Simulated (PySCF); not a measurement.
## C₄H₉NO₂: calculation and literature

Geometry (Å), atoms numbered from 1 in this order:
```xyz
16

C    -0.8261   -0.6386   -1.0808
C    -0.0297    0.0243    0.0412
C     1.1165    0.8616   -0.5224
C     0.4576   -0.9885    1.0637
N    -0.9680    0.9866    0.7081
O    -1.2068    0.8369    1.8801
O    -1.4296    1.8606    0.0136
H    -0.1767   -1.2884   -1.6609
H    -1.6396   -1.2359   -0.6742
H    -1.2439    0.1179   -1.7412
H     0.7275    1.6340   -1.1818
H     1.6772    1.3366    0.2799
H     1.7932    0.2274   -1.0883
H     1.1341   -1.6921    0.5863
H    -0.3769   -1.5406    1.4895
H     0.9836   -0.4927    1.8759
```

[PySCF 2.14.0 with density-fitted response routines: shieldings: GIAO PBE0/pcSseg-1; GFN2-xTB geometry; non-relativistic Hamiltonian; averaged over atoms made equivalent by symmetry, fast rotation or ring inversion; one computed conformer; isolated molecule]

Reference values: measured (solution, not stated per compound (mostly CDCl3 or CCl4); Pretsch, Buehlmann, Badertscher, Structure Determination of Organic Compounds, 4th ed. (2009)).
```json
{"atoms": "C2", "quantity": "δ 13C", "reference": "85.2", "computed": "79.1", "computed, scaled": "74.9"}
{"atoms": "C1/C3/C4", "quantity": "δ 13C", "reference": "26.9", "computed": "30.3", "computed, scaled": "27.3"}
{"atoms": "H8/H9/H10/H11/H12/H13/H14/H15/H16", "quantity": "δ 1H", "reference": "1.59", "computed": "1.60", "computed, scaled": "1.60"}
```

Computed shifts are σ(ref) − σ with the named reference compound (TMS for H and C) calculated as an isolated molecule at the same level. The measured values may be among those fitted. Empirical linear scaling, fitted to shifts measured mostly in CDCl3 for H and C (δ vs TMS): 13C: δ = 179.97 − 0.974σ (rms 2.1 ppm, 958 shifts, 2.3 ppm with the 13 outliers that the fit left out); 1H: δ = 30.01 − 0.943σ (rms 0.17 ppm, 504 shifts, 0.18 ppm with the 4 outliers that the fit left out). Occasional misses reach two or three times the rms, and more in compound classes unlike the fitted ones.

How far are the unscaled 13C shifts from the references?

## Answers

Mean signed difference -1.35 ppm, mean absolute 4.75 ppm over 2 comparisons; the largest is -6.1 ppm at C2 (fully substituted sp3 carbon bonded to N).

Time and hardware: the PBE0/pcSseg-1 NMR shielding run behind this (16 atoms in its input) needed 26 s of wall time on one thread (processor not recorded).
